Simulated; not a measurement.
A set of 12 reactions (ligand exchange), with CCSD(T)/CBS values in kJ/mol:

```csv
reaction,ΔE
`O[SiH2][CH2][GeH3]` + `CN[SiH2]Cl` → `CN([SiH2]O)[SiH2]Cl` + `[CH3][GeH3]`,-57.2
`O[SiH2][CH2][GeH3]` + `O[SiH2]S` → `O[SiH2][S][GeH3]` + `C[SiH2]O`,-52.6
`O[SiH2][CH2][GeH3]` + `O[SiH3]` → `[SiH3][O][GeH3]` + `C[SiH2]O`,-40.0
`BC[CH2][SbH2]` + `N=C(O)Cl` → `BOC(=N)Cl` + `C[CH2][SbH2]`,-104.1
`C[Si](C)(C)[O][In]([Cl])[Cl]` + `C[Si](C)(C)O` → `C[Si](C)(C)O[Si](C)(C)C` + `[OH][In]([Cl])[Cl]`,-2.7
`C[Si](C)(C)[O][In]([Cl])[Cl]` + `O[SiH3]` → `[SiH3][O][In]([Cl])[Cl]` + `C[Si](C)(C)O`,7.0
`[NH]=[Nb]([OH])([OH])[Cl]` + H–F → `[NH]=[Nb]([OH])([OH])[F]` + HCl,-28.8
`CC[CH]([GaH2])CCl` + `BO` → `B[O][GaH2]` + `CCCCCl`,-75.2
`O[SiH2][CH2][GeH3]` + `C1=CN1` → `[GeH3][N]1C=C1` + `C[SiH2]O`,9.5
`O[SiH2][CH2][GeH3]` + `NC1=C[SiH2]1` → `[GeH3][NH]C1=C[SiH2]1` + `C[SiH2]O`,-16.6
`CN[SiH2]S` + H₂Te → `S[SiH2][TeH]` + CH₃NH₂,-8.6
`CN[SiH2]S` + `C=N` → `C=N[SiH2]NC` + H₂S,16.5
```

Isolated molecules relaxed with PBE0-D4/def2-TZVP; ΔE leaves out vibrations. CCSD(T)/CBS adds triple-zeta CCSD(T) − MP2 to the extrapolated MP2 energy (def2 sets, frozen cores). This one scheme is used for every species. DFT in def2-TZVPP. B3LYP here is the variant with VWN-RPA as its local correlation; programs differ in this. def2 core potentials past Kr. For Ga, Ge, In, Nb, Sb, Te outer-core shells are correlated without core-valence functions, which leaves a few kJ/mol of doubt a bond. Scalar relativity is left out up to krypton. One conformer a species, not always the lowest.

Problem. Give the mean, mean absolute and largest difference (level minus CCSD(T)/CBS, kJ/mol) for: PBE-D4, r2SCAN-D4, B3LYP-D4, ωB97X-V, B2PLYP, PBE, r2SCAN, B3LYP, HF/def2-TZVPP, CCSD(T)/def2-TZVPP, HF/def2-QZVPP, SCS-MP2/def2-QZVPP, HF/CBS(def2), MP2/CBS(def2). (Estimate.)

Solution. The program gave:
```tsv
level	mean	mean absolute	largest
PBE-D4	-0.5	4.8	-10.2
r2SCAN-D4	-2.8	4.5	-12.4
B3LYP-D4	-5.0	5.8	-11.0
ωB97X-V	-3.4	4.4	-16.3
B2PLYP	-4.7	5.7	-17.5
PBE	-1.1	6.0	-13.5
r2SCAN	-2.9	4.8	-13.2
B3LYP	-6.0	7.8	-21.9
HF/def2-TZVPP	-10.1	12.2	-41.4
CCSD(T)/def2-TZVPP	-1.2	2.7	7.4
HF/def2-QZVPP	-10.6	12.8	-43.4
SCS-MP2/def2-QZVPP	-2.5	3.6	-9.8
HF/CBS(def2)	-10.7	12.9	-43.7
MP2/CBS(def2)	0.9	3.2	14.2
```

The largest T1 diagnostic in the set is 0.021, for `[NH]=[Nb]([OH])([OH])[F]` (customary mark 0.02).

CCSD(T)/CBS is a level of theory with its own doubt, and the functionals carry their triple-zeta basis error, so these figures describe this set and don't rank the functionals.

Wall times of runs on species here (2 to 27 atoms): PBE-D4/def2-TZVPP single point (37 runs), 0.2 to 9 s each on 2 to 4 threads, plus one NVIDIA H100 GPU for 4 of the runs; r2SCAN-D4/def2-TZVPP single point (37 runs), 0.45 to 13 s each on 2 to 4 threads, plus one NVIDIA H100 GPU for 4 of the runs; MP2/def2-QZVPP single point (30 runs), 4.3 to 36 s each on 2 to 4 threads, plus one NVIDIA H100 GPU for 5 of the runs; PBE0-D4/def2-TZVP vibrational analysis (31 runs), 1.2 s to 4 min each on 2 to 4 threads, plus one NVIDIA H100 GPU for 2 of the runs. They ran on various AMD EPYC, Arm Neoverse and Intel Xeon processors (where recorded). Some hosts and some GPUs were shared, and the program was a development build.
